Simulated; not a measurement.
Computed with an electronic-structure code on PBE0-D4/def2-TZVP structures; ΔE is electronic, products minus reactants. CBS: MP2 limit from def2 TZ/QZ plus the TZ coupled-cluster correction, frozen cores. One conformer a species, not always the lowest.

`CCCBO` → `CCB(C)O`  (isomerisation)

```tsv
species	SCS-MP2/def2-TZVPP energy (Eh)
`CCCBO`	-219.40965
`CCB(C)O`	-219.42704
```

Q: Work out ΔE.

A: ΔE = (-219.42704) − (-219.40965) = -0.01739 Eh = -45.7 kJ/mol. CCSD(T)/CBS gives -47.9 kJ/mol.

Largest T1 diagnostic among the species: 0.011.

In def2-TZVPP, CCSD(T) changes the Hartree–Fock value by −3.0 kJ/mol (the triples alone add −0.1 kJ/mol) and MP2 changes it by −3.4 kJ/mol.

Wall-clock times of runs on species here: CCSD(T)/def2-TZVPP single point (2 runs), 4.1 min each. They ran on 4 threads of Arm Neoverse V1 or Arm Neoverse V2. Shared hosts; development build.
